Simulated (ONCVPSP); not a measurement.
**PBE ONCV dataset for Np, scalar-relativistic all-electron reference.**

* Element: Np (Z = 93)
* Generator: ONCVPSP 4.0.1
* Type: optimised norm-conserving Vanderbilt (ONCV)
* Functional: PBE
* Relativity: scalar-relativistic
* Frozen core: [Xe] 4f14 5d10
* Valence charge: 15
* Reference configuration: 5f4 6s2 6p6 6d1 7s1.5 7p0.5
* Partial waves: 6s+7s: rc 2.65 bohr, ncon 3, nbas 7, qcut 4.3 1/bohr, 2 projectors; 6p+7p: rc 2.95 bohr, ncon 4, nbas 7, qcut 5.5 1/bohr, 2 projectors; 6d: rc 3.20 bohr, ncon 4, nbas 9, qcut 5.7 1/bohr, 1 projector; 5f: rc 1.90 bohr, ncon 4, nbas 8, qcut 10.7 1/bohr, local
* Local potential: the f channel
* Core correction: Teter function, fcfact 2, rcfact 1.65

All-electron outer shells of the reference configuration (PBE, scalar-relativistic, ld1.x):

| shell | level (eV) | outermost node (bohr) | outermost maximum (bohr) |
| --- | --- | --- | --- |
| 5p | -218.10 | 0.40 | 0.69 |
| 5d | -105.39 | 0.42 | 0.78 |
| 6s | -50.70 | 0.76 | 1.32 |
| 6p | -24.74 | 0.87 | 1.58 |
| 5f | -5.00 | 0.43 | 1.02 |
| 7s | -4.77 | 1.71 | 3.38 |
| 6d | -2.84 | 1.05 | 2.35 |
| 7p | -1.49 | 2.17 | 4.85 |

Results:

```
Cutoffs needed             : 38 Ha and 44 Ha (the cutoffs (Ha) at which the residual kinetic energy of the hardest occupied pseudo-wave falls to 1 and 0.1 mHa per electron)
Ghost test                 : ghosts flagged at negative energy: s at -101.9 eV, p at -11.8 eV; GHOST(+) flagged for d at 14.1 eV; a true bound ghost makes a file unfit for plane-wave use
Largest excitation error   : +146 meV (all-electron minus pseudo) for 5f3 6s2 6p6 6d2 7s1 7p0, out of 4 test configurations
rms error of d²Exc/dni dnj : 4.44 mHa without and 1.68 mHa with the model core
```

Generation and tests took about 4.9 s on one core of a shared server CPU.
